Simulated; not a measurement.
Abridged output of a molecular run:

```
Functional definition: HF
1677 factors; integrals over basis functions are off by at most 9.0e-4 eV
mean field evaluation 1: about -20957.7560 eV, gradient 5.2e1 eV
mean field evaluation 2: about -20958.0476 eV, gradient 5.3e1 eV
mean field evaluation 4: about -20963.4411 eV, gradient 4.4e0 eV
mean field evaluation 8: about -20963.5209 eV, gradient 2.7e-1 eV
mean field -20963.52113049 eV, -770.3951919607 hartree, gradient 3.6e-6 eV, S^2 0.000000; 0 other end points of the search recorded, 0 dependent functions left out
13 core orbitals not correlated: weight in the atoms' cores, before any rotation towards them, 1.000 or more for the frozen orbitals, at most 0.000 for the correlated occupied ones
reference -20963.52113049 eV, -770.3951919607 hartree; 16, 16 occupied and 260, 260 virtual orbitals, 1677 factors
second order -24.48906748 eV of doubles, -0.00000000 eV of singles
cycle   1  -25.07390712 eV  change   -5.8e-1 eV  update   1.0e-1
cycle   2  -25.68455390 eV  change   -6.1e-1 eV  update   3.0e-2
cycle   3  -25.81472498 eV  change   -1.3e-1 eV  update   1.5e-2
cycle   4  -25.80145285 eV  change    1.3e-2 eV  update   3.0e-3
cycle   5  -25.80114903 eV  change    3.0e-4 eV  update   1.3e-3
cycle   6  -25.80154295 eV  change   -3.9e-4 eV  update   3.3e-4
cycle   7  -25.80135572 eV  change    1.9e-4 eV  update   1.3e-4
cycle   8  -25.80132491 eV  change    3.1e-5 eV  update   3.7e-5
perturbative correction -0.88612748 eV, -0.0325645841 hartree
Total energy: -20990.20858288 eV, -771.3759377463 hartree
```

Its atoms:

```xyz
13

C     0.948   -1.175    1.538
Si   -0.432   -0.522    0.487
O    -1.052   -1.669   -0.512
O     0.165    0.742   -0.364
Si   -0.240    1.923   -1.420
H     1.791   -1.500    0.922
H     0.613   -2.024    2.138
H     1.313   -0.399    2.215
H    -1.597   -0.068    1.283
H    -0.446   -2.173   -1.057
H    -0.179    1.406   -2.812
H     0.730    3.036   -1.271
H    -1.613    2.423   -1.147
```

Which basis set was used?
A. def2-SVP
B. def2-QZVPP
C. def2-TZVPPD
D. def2-TZVPP

D. It gives 289 functions.

Write the keys of the input that set method, charge and spin (a neutral closed shell needs none for the last two).


```yaml
correlation: {method: ccsd_t}
```

Wall times of runs on this molecule (13 atoms): CCSD(T)/def2-SVP single point, 8 s; CCSD(T)/def2-TZVPP single point, 4.8 min. They ran on 4 threads of Arm Neoverse V1. The hosts were shared, so the times are rough. The program was a development build.
